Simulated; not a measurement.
Isoelectronic series with 9 electrons, each ion in its NIST ground configuration. Calculated with a radial shooting solver on a logarithmic mesh with Libxc functionals: Dirac Kohn-Sham, PBEsol, spin-unpolarised, spherical densities, finite nucleus; open shells fill j = l - 1/2 first; Fermi nuclear charge, rms radius of each element as measured or else 0.836 A^(1/3) + 0.57 fm. Total energies (hartree) and orbital eigenvalues (hartree):

| ion | configuration | E (hartree) | 2p3/2 | 2p1/2 |
|---|---|---|---|---|
| F | [He] 2s2 2p5 | -99.44873 | -0.40521 | -0.40755 |
| Cl8+ | [He] 2s2 2p5 | -432.91803 | -13.83405 | -13.90272 |
| Mn16+ | [He] 2s2 2p5 | -1011.25512 | -43.39784 | -43.81363 |
| As24+ | [He] 2s2 2p5 | -1840.17039 | -89.05009 | -90.49457 |
| Nb32+ | [He] 2s2 2p5 | -2928.36130 | -150.8777 | -154.6455 |
| In40+ | [He] 2s2 2p5 | -4287.88615 | -229.0177 | -237.2747 |
| La48+ | [He] 2s2 2p5 | -5934.9338 | -323.6516 | -339.7638 |
| Tb56+ | [He] 2s2 2p5 | -7890.9746 | -435.0050 | -463.9753 |
| Ta64+ | [He] 2s2 2p5 | -10184.4327 | -563.3492 | -612.4217 |
| Tl72+ | [He] 2s2 2p5 | -12853.6496 | -709.0011 | -788.5343 |
| Ac80+ | [He] 2s2 2p5 | -15950.5441 | -872.3265 | -997.1077 |
| Bk88+ | [He] 2s2 2p5 | -19548.2793 | -1053.738 | -1245.078 |
| Db96+ | [He] 2s2 2p5 | -23752.2311 | -1253.697 | -1542.961 |

Time and hardware: 13 timed runs behind this took 0.06 to 0.07 s of wall time each (median 0.06 s), on one thread (processor not recorded).
